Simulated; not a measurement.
Program: an electronic-structure code.

Input:

```yaml
crystal:
  periodic: [false, false, false]
  atoms:
    - { symbol: W, position_ang: [-0.046741, 0.166107, 0.102963] }
    - { symbol: F, position_ang: [0.137411, 0.431525, 1.959708] }
    - { symbol: O, position_ang: [1.7999, -0.177665, -0.025459] }
    - { symbol: H, position_ang: [2.203838, -1.068161, -0.032934] }
    - { symbol: O, position_ang: [-0.041875, 2.045533, -0.067834] }
    - { symbol: H, position_ang: [-0.128443, 2.570391, -0.886417] }
    - { symbol: O, position_ang: [-1.893989, -0.121691, 0.328947] }
    - { symbol: H, position_ang: [-2.313745, -1.00201, 0.401555] }
    - { symbol: Cl, position_ang: [-0.081167, -2.258534, 0.142386] }
    - { symbol: Cl, position_ang: [-0.269489, 0.163403, -2.248915] }
basis:
  gaussian: { orbitals: def2-SVP }
hamiltonian:
  xc: pbe
md:
  timestep: 0.25
  n_steps: 25
  ensemble: npt_langevin
  temperature: 400.0
  initial_velocities: maxwell_boltzmann
  seed: 937837
  pressure: 1.0
```

Command:

```bash
$ dft run input.yaml --threads 4 --pin off --max-ram 5120MiB --backend cpu --events-out ev --progress --plain --runs-dir out
```

What happens when this is run?

The input was rejected before any iteration.

```
Error: invalid value for `basis.gaussian`: such a run doesn't read md.pressure; remove what it names
```

Time and hardware: the PBE/def2-SVP dynamics run behind this (10 atoms in its input) lasted 0.02 s of wall time on 4 threads of Intel Xeon Platinum 8488C (Sapphire Rapids). The host was shared with other jobs. The program was a development build.
